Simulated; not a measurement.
A set of 12 reactions (substitution), with CCSD(T)/CBS values in kJ/mol:

```
                                                                         reaction     ΔE
                            `N=C(O)CS` + `[OH][InH2]` → `N=C(O)[O][InH2]` + CH₃SH   -3.1
                                  `CC1CCCCC1` + `CB(O)S` → `CSB(C)O` + `C1CCCCC1`   44.4
                                    `BC(O)OC` + `OC[SeH]` → `COC[SeH]` + `BC(O)O`   -1.3
`C[C](=O)[InH2]` + `[OH][GeH]([OH])[OH]` → `C[O][GeH]([OH])[OH]` + `O=[CH][InH2]`   98.7
                                    `CN[SiH2]CN` + `BNB` → `BN(B)C` + `NC[SiH2]N`   -8.1
                   `C#[C][AlH][CH2]C` + `O[SiH3]` → `C#CO[SiH3]` + `C[CH2][AlH2]`  167.9
              `C=C([SiH3])C=S` + `C=C(O)[SiH3]` → `C=C([SiH3])OC=S` + `C=C[SiH3]`   15.5
                                        `CCCC1CCCCC1` + H₂S → `SC1CCCCC1` + `CCC`    4.1
                                   `FC1C[SiH2]1` + H₂Se → `[SeH]C1C[SiH2]1` + H–F  -69.5
                                             `CNC(C)F` + HCl → `CC(F)Cl` + CH₃NH₂   35.4
                         `C/C(O)=[CH]/[GaH2]` + HCl → `O/C(Cl)=[CH]/[GaH2]` + CH₄   33.7
                                            `C=C=C(O)F` + NH₃ → `C=C=C(N)F` + H₂O  -19.3
```

Isolated molecules relaxed with PBE0-D4/def2-TZVP; ΔE leaves out vibrations. CBS: MP2 limit from def2 TZ/QZ plus the TZ coupled-cluster correction, frozen cores. This one scheme is used for every species. Double bonds are as drawn, so ΔE can hold a change between cis and trans. DFT in def2-TZVPP. B3LYP here is the variant with VWN-RPA as its local correlation; programs differ in this. Elements past krypton have def2 core potentials. For Ga, Ge, In, Se outer-core shells are correlated without core-valence functions, which leaves a few kJ/mol of doubt a bond. Scalar relativity is left out up to krypton. Each species was taken in one conformer, which may not be the lowest. Close contacts that the SMILES don't draw, and that count in the energies: O···B 1.65 Å in `BC(O)OC`; O···B 1.66 Å in `BC(O)O`.

Q: Give the mean, mean absolute and largest difference (level minus CCSD(T)/CBS, kJ/mol) for: PBE-D4, ωB97M-V, B2PLYP, PBE, r2SCAN, PBE0, B3LYP, SCS-MP2/def2-TZVPP, CCSD/def2-TZVPP, MP2/def2-QZVPP, SCS-MP2/def2-QZVPP, HF/CBS(def2), MP2/CBS(def2), CCSD/CBS(def2). (Best estimate.)

A: Computed: 
| level | mean | mean absolute | largest |
| --- | --- | --- | --- |
| PBE-D4 | -2.8 | 6.7 | -24.5 |
| ωB97M-V | -0.5 | 4.6 | 17.4 |
| B2PLYP | -1.6 | 5.3 | 15.6 |
| PBE | -3.0 | 8.3 | -24.4 |
| r2SCAN | -1.5 | 6.7 | 22.2 |
| PBE0 | -2.2 | 6.4 | -20.8 |
| B3LYP | -2.4 | 9.3 | 30.8 |
| SCS-MP2/def2-TZVPP | -1.3 | 1.9 | -5.0 |
| CCSD/def2-TZVPP | 0.5 | 3.8 | 7.4 |
| MP2/def2-QZVPP | -0.9 | 3.5 | -16.8 |
| SCS-MP2/def2-QZVPP | -1.5 | 1.6 | -5.0 |
| HF/CBS(def2) | -2.0 | 11.0 | 30.9 |
| MP2/CBS(def2) | -1.0 | 4.5 | -18.4 |
| CCSD/CBS(def2) | 0.2 | 1.3 | 3.5 |

The largest T1 diagnostic in the set is 0.018, for `C[C](=O)[InH2]` (customary mark 0.02).

CCSD(T)/CBS is a level of theory with its own doubt, and the functionals carry their triple-zeta basis error, so these figures describe this set and don't rank the functionals.

Wall times of runs on species here (2 to 27 atoms): PBE-D4/def2-TZVPP single point (47 runs), 0.2 to 16 s each on 2 to 4 threads, plus one NVIDIA H100 GPU for 4 of the runs; CCSD(T)/def2-QZVPP single point (10 runs), 0.75 to 36 s each on 2 to 4 threads, plus one NVIDIA H100 GPU for 2 of the runs; B97M-V/def2-TZVPP single point (34 runs), 0.45 to 23 s each on 2 to 4 threads, plus one NVIDIA H100 GPU for one of the runs; MP2/def2-QZVPP single point (37 runs), 2.8 to 45 s each on 2 to 4 threads, plus one NVIDIA H100 GPU for 5 of the runs; PBE0-D4/def2-TZVP relaxation (47 runs), 0.6 s to 4.1 min each on 2 to 4 threads, plus one NVIDIA H100 GPU for 5 of the runs; PBE0-D4/def2-TZVP vibrational analysis (33 runs), 0.8 s to 5.1 min each on 2 to 4 threads, plus one NVIDIA H100 GPU for one of the runs. They ran on various AMD EPYC, Arm Neoverse and Intel Xeon processors (where recorded). Some hosts and some GPUs were shared, so the times are rough. The program was a development build.
